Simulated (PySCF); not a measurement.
A PySCF script (with the pyscf-properties extension) for the NMR shieldings of `CC[Si@H]([SiH3])[SiH2][SiH3]`, C$_{2}$H$_{14}$Si$_{4}$, on a GFN2-xTB geometry:

```python
import basis_set_exchange as bse
import numpy as np
from pyscf import gto, dft
from pyscf.prop import nmr

atoms = """
C    -1.598722   -1.882561    0.120774
C    -1.081946   -0.900527   -0.921187
Si   -0.820543    0.864543   -0.220739
Si   -0.042810    2.225674   -1.931479
Si    0.564883    0.688908    1.650532
Si    2.407251   -0.684344    1.366628
H    -1.780959   -2.862766   -0.318581
H    -0.878451   -2.003095    0.928780
H    -2.532403   -1.525952    0.551064
H    -0.142175   -1.278196   -1.330896
H    -1.786908   -0.865897   -1.753896
H    -2.180706    1.302101    0.171894
H    -0.966948    2.424979   -3.050872
H     1.192575    1.697822   -2.519644
H     0.279088    3.561208   -1.423533
H    -0.189718    0.263064    2.842574
H     1.011987    2.045319    2.015274
H     3.268200   -0.815728    2.543611
H     2.013914   -2.048307    0.998328
H     3.259244   -0.195567    0.278330
"""
names = dict.fromkeys(["C", "Si", "H"], "pcSseg-1")
basis = {el: gto.basis.parse(bse.get_basis(n, elements=[el], fmt="nwchem")) for el, n in names.items()}
mol = gto.M(atom=atoms, basis=basis, charge=0, verbose=0)
mf = dft.RKS(mol, xc="PBE0")
mf.grids.level = 2
mf.grids.alignment = dft.numint.BLKSIZE   # the property module wants whole blocks of grid points
mf.conv_tol = 1e-9
mf.kernel()

calc = nmr.RKS(mf)   # GIAO
C = mf.mo_coeff
Co = C[:, mf.mo_occ > 0]
resp = mf.gen_response(singlet=True, hermi=2)
def vind(x):   # induced exchange potential for any number of trial vectors
    d = np.einsum("pi,xij,qj->xpq", C, 2 * x.reshape(-1, C.shape[1], Co.shape[1]), Co, optimize=True)
    return np.einsum("xpq,pi,qj->xij", resp(d - d.transpose(0, 2, 1)), C, Co, optimize=True).ravel()
mo1, _ = nmr.rhf.solve_mo1(calc, with_cphf=vind)
sigma = calc.kernel(mo1)
for i, s in enumerate(sigma):   # ppm
    w = np.linalg.eigvalsh((s + s.T) / 2)
    print("%2d %-2s iso %8.1f  s11 %8.1f  s22 %8.1f  s33 %8.1f" % (i, mol.atom_pure_symbol(i), w.mean(), *w))
```

Q: Give the expected output.

A: 
```
 0 C  iso    171.1  s11    162.7  s22    164.5  s33    186.2
 1 C  iso    179.7  s11    172.9  s22    178.9  s33    187.2
 2 Si iso    421.9  s11    389.1  s22    405.1  s33    471.5
 3 Si iso    464.6  s11    447.6  s22    461.8  s33    484.4
 4 Si iso    478.9  s11    467.8  s22    473.1  s33    495.6
 5 Si iso    468.2  s11    455.4  s22    468.0  s33    481.1
 6 H  iso     30.1  s11     24.8  s22     27.0  s33     38.5
 7 H  iso     30.8  s11     25.4  s22     31.5  s33     35.4
 8 H  iso     30.7  s11     26.4  s22     28.7  s33     36.9
 9 H  iso     31.1  s11     27.5  s22     29.4  s33     36.4
10 H  iso     30.8  s11     24.8  s22     29.7  s33     37.8
11 H  iso     27.7  s11     24.7  s22     25.2  s33     33.0
12 H  iso     28.2  s11     24.5  s22     25.7  s33     34.3
13 H  iso     28.3  s11     24.7  s22     27.0  s33     33.3
14 H  iso     28.3  s11     24.5  s22     26.3  s33     34.2
15 H  iso     28.1  s11     24.4  s22     25.8  s33     34.1
16 H  iso     28.4  s11     24.5  s22     26.1  s33     34.5
17 H  iso     28.1  s11     24.5  s22     25.2  s33     34.7
18 H  iso     28.2  s11     24.0  s22     27.7  s33     33.0
19 H  iso     28.3  s11     24.4  s22     26.8  s33     33.6
```

These numbers come from an equivalent density-fitted implementation of the same equations, which agrees with the script to about 0.01 ppm for H and up to a few tenths of a ppm for heavy atoms, so last digits may differ.

Q: Turn these shieldings into chemical shifts. References, each an isolated molecule treated in the same way: TMS for $^{13}$C (186.93 ppm) and $^{29}$Si (349.16 ppm) and $^{1}$H (31.72 ppm).

A: Averaging equivalent atoms: C 0: 15.8; C 1: 7.3; Si 2: -72.7; Si 3: -115.5; Si 5: -119.0; Si 4: -129.7; H 11: 4.06; H 15: 3.62; H 17/18/19: 3.51; H 12/13/14: 3.44; H 16: 3.32; H 6/7/8: 1.20; H 10: 0.96; H 9: 0.61 ppm. 

Size and cost of the density-fitted run: 200 basis functions, 62 s wall time on 1 thread of an Arm Neoverse N1, shared host; peak memory 0.9 GiB.
